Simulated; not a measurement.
Reaction (redistribution): `NB(N)Br` + `CO[CH2][AlH][OH]` → `COB(N)N` + `[OH][AlH][CH2]Br`

Program: an electronic-structure code. Geometries: PBE0-D4/def2-TZVP. ΔE: electronic, gas phase. CBS: MP2 limit from def2 TZ/QZ plus the TZ coupled-cluster correction, frozen cores. DFT in def2-TZVPP. B3LYP here is the variant with VWN-RPA as its local correlation; programs differ in this. For Br outer-core shells are correlated without core-valence functions, which leaves a few kJ/mol of doubt a bond. Scalar relativity is left out up to krypton. One conformer a species, not always the lowest. Close contacts that the SMILES don't draw, and that count in the energies: Br···Al 2.72 Å in `[OH][AlH][CH2]Br`.

```json
{"level": "PBE-D4", "ΔE (kJ/mol)": "-65.4"}
{"level": "PBE0-D4", "ΔE (kJ/mol)": "-69.9"}
{"level": "B3LYP-D4", "ΔE (kJ/mol)": "-72.1"}
{"level": "ωB97X-V", "ΔE (kJ/mol)": "-69.7"}
```

(1) What does CCSD(T)/CBS give? (Estimate.)

Largest T1 diagnostic among the species: 0.012.

## Answers

(1) Computed: -77.1 kJ/mol. The listed levels differ from it by 11.7, 7.2, 5.0, 7.4 kJ/mol.

From PBE to PBE0 (25 % exact exchange), in def2-TZVPP and without D4, ΔE moves by −4.4 kJ/mol. In def2-TZVPP, CCSD(T) changes the Hartree–Fock value by +5.4 kJ/mol (the triples alone add +0.6 kJ/mol) and MP2 changes it by +6.4 kJ/mol.

CCSD(T)/CBS has its own doubt, a few kJ/mol and more with outer-core shells, so smaller differences from it don't rank the levels.

Wall times of runs on species here (8 to 12 atoms): PBE-D4/def2-TZVPP single point (4 runs), 1.7 to 2.5 s each; B3LYP-D4/def2-TZVPP single point (4 runs), 3 to 4 s each; PBE0-D4/def2-TZVP relaxation (4 runs), 17 to 21 s each; PBE0-D4/def2-TZVP vibrational analysis (3 runs), 1.8 to 3.2 min each. They ran on 2 to 4 threads of Arm Neoverse V2 or Intel Xeon Platinum 8581C (where recorded). Some hosts were shared with other jobs. The program was a development build.
